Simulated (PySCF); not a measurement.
Constitutional and geometric isomers with formula CH3B3. Isolated molecules, 0 K electronic values unless said otherwise. One relaxed conformer stands for each flexible species; it need not be the lowest. Strings in code marks are SMILES.

Level of theory: PySCF 2.14.0 with PBE-D3(BJ)/def2-TZVP // PBE0-D3(BJ)/def2-TZVP. All candidates: neutral, multiplicity 1. Delta-SCF ions had no search for a lower state. Excitations are Tamm–Dancoff values on a coarser integration grid. The basis has no diffuse functions, so Rydberg states are missing or too high.

The S1 excitation (TDA) comes out as 1.54 eV, the vertical ionisation energy (Delta-SCF) is 9.34 eV and the T1 excitation (TDA) is 0.93 eV.

Q: Name which member has these values.
A) `BB1B=C1`
B) `CB1B=B1`
C) `BC1=BB1`
D) `B=C=BB`

A: B, `CB1B=B1`. The others give `BC1=BB1`: 3.46 eV, 9.96 eV, 2.45 eV; `B=C=BB`: 2.33 eV, 9.62 eV, 2.09 eV; `BB1B=C1`: 3.05 eV, 10.19 eV, 2.04 eV
